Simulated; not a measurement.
Reactions of `CCC[SiH2]Cl`.

Calculated with an electronic-structure code (gas phase, PBE0-D4/def2-TZVP geometries, no zero-point term in ΔE). CCSD(T)/CBS is the MP2 limit (def2-TZVPP, def2-QZVPP) plus CCSD(T) − MP2 in def2-TZVPP, frozen cores. This one scheme is used for every species. DFT in def2-TZVPP. Elements past krypton have def2 core potentials. For Sb outer-core shells are correlated without core-valence functions, which leaves a few kJ/mol of doubt a bond. Scalar relativity is left out up to krypton. One conformer a species, not always the lowest.

| reaction | B2PLYP (kJ/mol) | PBE-D4 (kJ/mol) | CCSD(T)/CBS(def2) (kJ/mol) |
| --- | --- | --- | --- |
| `CCC[SiH2]Cl` + `O=CC(O)F` → `O=CC(F)[SiH2]Cl` + `CCCO` | 58 | 59 | 60 |
| `CCC[SiH2]Cl` + `O[SiH3]` → `CCCO[SiH3]` + `[SiH3]Cl` | 77 | 82 | 84 |
| `CCC[SiH2]Cl` + `COC(C)S` → `CCC[SiH2]S` + `COC(C)Cl` | 39 | 33 | 40 |
| `CCC[SiH2]Cl` + `O=CO` → `O=COC[SiH2]Cl` + `CC` | 53 | 54 | 59 |
| `CCC[SiH2]Cl` + `[CH3][ZnH]` → `C[CH2][Zn][CH3]` + `C[SiH2]Cl` | -21 | -19 | -19 |
| `CCC[SiH2]Cl` + `N[BH][SbH2]` → `Cl[SiH2][SbH2]` + `CCCBN` | -17 | -21 | -15 |
| `CCC[SiH2]Cl` + `O[Si](O)(F)CF` → `O[Si](O)(F)C[SiH2]Cl` + `CCCF` | -57 | -58 | -60 |

Largest T1 diagnostic: 0.016, for `O=CO`.

Wall times of runs on species here: CCSD(T)/def2-QZVPP single point (3 runs), 24 s to 8 min each. They ran on 2 threads of AMD EPYC (where recorded). Some shared hosts; development build.
